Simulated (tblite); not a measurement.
Parent: `[CH3:1][C@H:2]1[CH2:3][SiH2:4][CH:5]=[C:6]1[SiH3:7]` with C1–C2–C3–Si4 96°, C2–C3–Si4–C5 19°, C3–Si4–C5–C6 -10°, C1–C2–C6–C5 -103°, C5H12Si2.

Computed geometry: GFN2-xTB, gas phase. One conformer each, not checked by frequencies here.

```tsv
coordinate of the parent	value
C1–C2	1.530 Å
C2–C3	1.538 Å
C3–Si4	1.903 Å
Si4–C5	1.876 Å
C5=C6	1.337 Å
C6–Si7	1.884 Å
C2–C6	1.511 Å
C1–C2–C3	110.8°
C1–C2–C6	108.6°
C3–C2–C6	109.7°
C2–C3–Si4	106.1°
C3–Si4–C5	89.9°
Si4–C5–C6	112.7°
C5–C6–Si7	124.1°
C2–C6–C5	116.4°
C2–C6–Si7	119.4°
```

**Question.** How does the shared frame change in `[F:1][CH:2]([F:3])[CH2:4][C@H:5]1[CH2:6][SiH2:7][CH:8]=[C:9]1[SiH3:10]` with F1–C2–C4–C5 -174°, C2–C4–C5–C6 77°, C4–C5–C6–Si7 95°, C5–C6–Si7–C8 19°, C6–Si7–C8–C9 -10°, C4–C5–C9–C8 -103°, C6H12F2Si2? Atoms pair as C1 = C4, C2 = C5, C3 = C6, Si4 = Si7, C5 = C8, C6 = C9, Si7 = Si10 (parent first).

**Answer.** 
```
   parent    relative  value in the relative  change
    C1–C2       C4–C5                1.536 Å  +0.006
    C2–C3       C5–C6                1.538 Å   0.000
   C3–Si4      C6–Si7                1.907 Å  +0.004
   Si4–C5      Si7–C8                1.876 Å   0.000
    C5=C6       C8=C9                1.337 Å   0.000
   C6–Si7     C9–Si10                1.888 Å  +0.004
    C2–C6       C5–C9                1.513 Å  +0.002
 C1–C2–C3    C4–C5–C6                 111.3°    +0.5
 C1–C2–C6    C4–C5–C9                 108.2°    -0.4
 C3–C2–C6    C6–C5–C9                 109.6°    -0.1
C2–C3–Si4   C5–C6–Si7                 106.1°     0.0
C3–Si4–C5   C6–Si7–C8                  89.7°    -0.2
Si4–C5–C6   Si7–C8–C9                 112.8°    +0.1
C5–C6–Si7  C8–C9–Si10                 124.4°    +0.3
 C2–C6–C5    C5–C9–C8                 116.3°    -0.1
C2–C6–Si7  C5–C9–Si10                 119.2°    -0.2
```

Of the parent's bonds, C1–C2 changes most (+0.006 Å). Bonds of the relative outside the shared frame: F1–C2 1.358, C2–F3 1.357, C2–C4 1.518 Å. Point group C1 → C1.

**Question.** How does the shared frame change in `[CH3:1][O:2][CH2:3][C@H:4]1[CH2:5][SiH2:6][CH:7]=[C:8]1[SiH3:9]` with C1–O2–C3–C4 171°, O2–C3–C4–C5 180°, C3–C4–C5–Si6 102°, C4–C5–Si6–C7 14°, C5–Si6–C7–C8 -8°, C3–C4–C8–C7 -109°, C6H14OSi2? Atoms pair as C1 = C3, C2 = C4, C3 = C5, Si4 = Si6, C5 = C7, C6 = C8, Si7 = Si9 (parent first).

**Answer.** 
```
   parent   relative  value in the relative  change
    C1–C2      C3–C4                1.529 Å  -0.001
    C2–C3      C4–C5                1.536 Å  -0.002
   C3–Si4     C5–Si6                1.906 Å  +0.003
   Si4–C5     Si6–C7                1.872 Å  -0.004
    C5=C6      C7=C8                1.336 Å  -0.001
   C6–Si7     C8–Si9                1.886 Å  +0.002
    C2–C6      C4–C8                1.507 Å  -0.004
 C1–C2–C3   C3–C4–C5                 111.3°    +0.5
 C1–C2–C6   C3–C4–C8                 106.6°    -2.0
 C3–C2–C6   C5–C4–C8                 111.1°    +1.4
C2–C3–Si4  C4–C5–Si6                 106.3°    +0.2
C3–Si4–C5  C5–Si6–C7                  90.6°    +0.7
Si4–C5–C6  Si6–C7–C8                 112.8°    +0.1
C5–C6–Si7  C7–C8–Si9                 125.0°    +0.9
 C2–C6–C5   C4–C8–C7                 116.6°    +0.2
C2–C6–Si7  C4–C8–Si9                 118.1°    -1.3
```

Of the parent's bonds, C3–Si4, Si4–C5 and C2–C6 change most and about equally (-0.004 to +0.003 Å). Bonds of the relative outside the shared frame: C1–O2 1.401, O2–C3 1.408 Å. Point group C1 → C1.

**Question.** How does the shared frame change in `[OH:1][CH2:2][CH2:3][C@@H:4]1[CH2:5][SiH2:6][CH:7]=[C:8]1[SiH3:9]` with H–O1–C2–C3 57°, O1–C2–C3–C4 175°, C2–C3–C4–C5 64°, C3–C4–C5–Si6 -107°, C4–C5–Si6–C7 -13°, C5–Si6–C7–C8 8°, C3–C4–C8–C7 113°, C6H14OSi2? Atoms pair as C1 = C3, C2 = C4, C3 = C5, Si4 = Si6, C5 = C7, C6 = C8, Si7 = Si9 (parent first).

**Answer.** 
```csv
parent,relative,value in the relative,change
C1–C2,C3–C4,1.536 Å,+0.006
C2–C3,C4–C5,1.541 Å,+0.003
C3–Si4,C5–Si6,1.905 Å,+0.002
Si4–C5,Si6–C7,1.874 Å,-0.002
C5=C6,C7=C8,1.337 Å,0.000
C6–Si7,C8–Si9,1.887 Å,+0.003
C2–C6,C4–C8,1.509 Å,-0.002
C1–C2–C3,C3–C4–C5,112.6°,+1.8
C1–C2–C6,C3–C4–C8,109.8°,+1.2
C3–C2–C6,C5–C4–C8,110.4°,+0.7
C2–C3–Si4,C4–C5–Si6,107.0°,+0.9
C3–Si4–C5,C5–Si6–C7,90.2°,+0.3
Si4–C5–C6,Si6–C7–C8,113.0°,+0.3
C5–C6–Si7,C7–C8–Si9,123.6°,-0.5
C2–C6–C5,C4–C8–C7,117.0°,+0.6
C2–C6–Si7,C4–C8–Si9,119.4°,0.0
```

Of the parent's bonds, C1–C2 changes most (+0.006 Å). Bonds of the relative outside the shared frame: O1–C2 1.410, C2–C3 1.528 Å. Point group C1 → C1.

Timing: 4 timed runs behind this (GFN2-xTB geometry optimisation; inputs of 19 to 23 atoms) needed 0.81 to 2.8 s of wall time each, on one thread of various AMD EPYC and Intel Xeon processors. The hosts were shared, so the times are rough.
